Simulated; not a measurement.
Isolated molecules relaxed with PBE0-D4/def2-TZVP; ΔE leaves out vibrations. CCSD(T)/CBS is the MP2 limit (def2-TZVPP, def2-QZVPP) plus CCSD(T) − MP2 in def2-TZVPP, frozen cores. DFT in def2-TZVPP. Each species was taken in one conformer, which may not be the lowest.

`N=C(F)S[SiH2]N` + `NC[SiH3]` → `N[SiH2]C(N)[SiH3]` + `N=C(F)S`  (formal exchange of groups at the Si–S bond)

```tsv
level	ΔE (kJ/mol)	difference from CCSD(T)/CBS
PBE-D4	67.0	-2.2
r2SCAN-D4	69.7	0.5
PBE0-D4	69.4	0.2
ωB97X-V	70.8	1.6
B2PLYP	72.8	3.6
PBE	69.9	0.7
PBE0	72.0	2.8
MP2/def2-TZVPP	70.1	0.9
SCS-MP2/def2-TZVPP	70.9	1.7
CCSD/def2-TZVPP	68.4	-0.8
CCSD(T)/def2-TZVPP	67.2	-2.0
MP2/def2-QZVPP	71.1	1.9
SCS-MP2/def2-QZVPP	72.0	2.8
HF/CBS(def2)	78.8	9.6
MP2/CBS(def2)	72.1	2.9
CCSD/CBS(def2)	70.4	1.2
CCSD(T)/CBS	69.2	0
```

Largest T1 diagnostic among the species: 0.014.

The D4 term adds −4.4 kJ/mol with B3LYP and −2.6 kJ/mol with PBE0; it sums over pairs of atoms, weighted by their polarisabilities, and B3LYP, whose exchange is more repulsive, gets the larger term. In def2-TZVPP, CCSD(T) changes the Hartree–Fock value by −12.1 kJ/mol (the triples alone add −1.2 kJ/mol) and MP2 changes it by −9.2 kJ/mol.

B3LYP here is the variant with VWN-RPA as its local correlation; programs differ in this.

CCSD(T)/CBS has its own doubt, a few kJ/mol and more with outer-core shells, so smaller differences from it don't rank the levels.

Wall times of runs on species here (6 to 15 atoms): PBE-D4/def2-TZVPP single point (4 runs), 1.2 to 6.5 s each on 2 to 4 threads, plus one NVIDIA H100 GPU for one of the runs; PBE0-D4/def2-TZVP vibrational analysis (3 runs), 33 s to 6.3 min each on 2 to 4 threads. They ran on various AMD EPYC and Arm Neoverse processors (where recorded). Some hosts and some GPUs were shared, so the times are rough. The program was a development build.
